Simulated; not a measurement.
Values are calculated unless marked as measured or tabulated.
Q: All-electron atom: Ac9+ in [Hg]. Level of theory: Dirac Kohn-Sham, PBE, spin-unpolarised, spherical densities, point nucleus (a radial shooting solver on a logarithmic mesh with Libxc functionals). Some entries of the table are withheld. Estimate them.

| orbital | occ. | eigenvalue (Ry) | <r^2> (bohr^2) |
|---|---|---|---|
| 1s1/2 | 2 | -7864.845 | 0.0002867 |
| 2s1/2 | 2 | (1) | 0.004250 |
| 2p1/2 | 2 | -1403.522 | 0.002950 |
| 2p3/2 | 4 | -1164.532 | 0.004120 |
| 3s1/2 | 2 | -369.5206 | 0.02749 |
| 3p1/2 | 2 | -345.2550 | 0.02479 |
| 3p3/2 | 4 | -290.6772 | 0.03097 |
| 3d3/2 | 4 | -251.9237 | (2) |
| 3d5/2 | 6 | -240.6702 | (3) |
| 4s1/2 | 2 | -98.02033 | 0.1286 |
| 4p1/2 | 2 | (4) | 0.1289 |
| 4p3/2 | 4 | (5) | 0.1574 |
| 4d3/2 | 4 | -55.92008 | 0.1585 |
| 4d5/2 | 6 | -53.32693 | 0.1677 |
| 4f5/2 | 6 | (6) | 0.1660 |
| 4f7/2 | 8 | (7) | 0.1708 |
| 5s1/2 | 2 | -27.38459 | 0.5675 |
| 5p1/2 | 2 | -23.30928 | 0.6223 |
| 5p3/2 | 4 | -20.13660 | 0.7574 |
| 5d3/2 | 4 | -14.15665 | 0.9683 |
| 5d5/2 | 6 | -13.68253 | 1.023 |
| 6s1/2 | 2 | -10.32298 | 2.376 |
| 6p1/2 | 0 | -8.97781 | 2.760 |
| 6p3/2 | 0 | -8.22334 | 3.246 |
| 7s1/2 | 0 | -5.47801 | 7.346 |

A: 
(1) 2s1/2 eigenvalue (Ry): -1457.130
(2) 3d3/2 <r^2> (bohr^2): 0.02334
(3) 3d5/2 <r^2> (bohr^2): 0.02500
(4) 4p1/2 eigenvalue (Ry): -87.21527
(5) 4p3/2 eigenvalue (Ry): -73.22684
(6) 4f5/2 eigenvalue (Ry): -30.65046
(7) 4f7/2 eigenvalue (Ry): -29.99654

Timing: the calculation behind this took 0.22 s of wall time on one thread (processor not recorded).
